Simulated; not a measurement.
C2H6BN can be A, `CN1BC1`, or B, `CB1CN1`.

Gas-phase electronic energies from the program, PBE0-D4/def2-TZVP geometries. CBS: MP2 limit from def2 TZ/QZ plus the TZ coupled-cluster correction, frozen cores. DFT in def2-TZVPP. B3LYP here is the variant with VWN-RPA as its local correlation; programs differ in this.

A:

```xyz
10

C    -0.5887   -0.2771   -1.2331
N    -0.2156    0.0044    0.1090
B    -0.3637    0.2451    1.4188
C     1.0647    0.2250    0.7851
H    -0.2582    0.5223   -1.9048
H    -0.1335   -1.2125   -1.5755
H    -1.6740   -0.3688   -1.3051
H    -1.1478    0.3586    2.2986
H     1.5948    1.1452    0.5323
H     1.7219   -0.6422    0.8747
```

B:

```xyz
10

C    -1.522   -0.234    0.435
B    -0.041    0.032    0.071
C     1.223   -0.118   -0.840
N     1.113    0.634    0.416
H    -2.177    0.114   -0.369
H    -1.701   -1.310    0.526
H    -1.830    0.248    1.365
H     1.841   -1.017   -0.819
H     1.347    0.468   -1.751
H     1.747    1.183    0.965
```

Question: Which is lower in electronic energy at CCSD(T)/CBS, and by how much? (Best estimate.)

Answer: The calculation gave: B, by 62.4 kJ/mol.

Question: Give E(B) − E(A) in kJ/mol with B3LYP-D4, PBE0-D4, HF/def2-TZVPP, BLYP-D4, PBE-D4, B2PLYP, B3LYP. (Estimate.)

Answer: The calculation gave: B3LYP-D4 -59.6, PBE0-D4 -63.4, HF/def2-TZVPP -59.9, BLYP-D4 -56.8, PBE-D4 -61.0, B2PLYP -61.0, B3LYP -60.7. None reverses the order clearly.

Question: Does the order hold for the free energy at 298.15 K (harmonic terms from PBE0-D4)? (Estimate.)

Answer: Computed: Yes: G(B) − G(A) = -65.3 kJ/mol.

Largest T1 diagnostic: 0.013.

Leaving LDA and LC-ωPBE aside and taking each functional with its dispersion term where it has one, the values, not all of them listed here, spread over 12.2 kJ/mol, from B97M-V to BLYP-D4. At CCSD(T), def2-SVP lies +9.7 kJ/mol from the extrapolated value and def2-TZVPP +0.8 kJ/mol.

Wall times of runs on species here (10 atoms): BLYP-D4/def2-TZVPP single point (2 runs), 2.1 to 2.4 s each; PBE0-D4/def2-TZVPP single point (2 runs), 2.2 to 2.8 s each; CCSD(T)/def2-SVP single point (2 runs), 3.3 to 3.4 s each; B3LYP-D4/def2-TZVPP single point (2 runs), 3.4 to 4.1 s each; PBE0-D4/def2-TZVP relaxation (2 runs), 12 to 21 s each; PBE0-D4/def2-TZVP vibrational analysis (2 runs), 1.7 to 2 min each. They ran on 2 threads of Arm Neoverse V1 or Arm Neoverse V2. The hosts were shared, so the times are rough. The program was a development build.
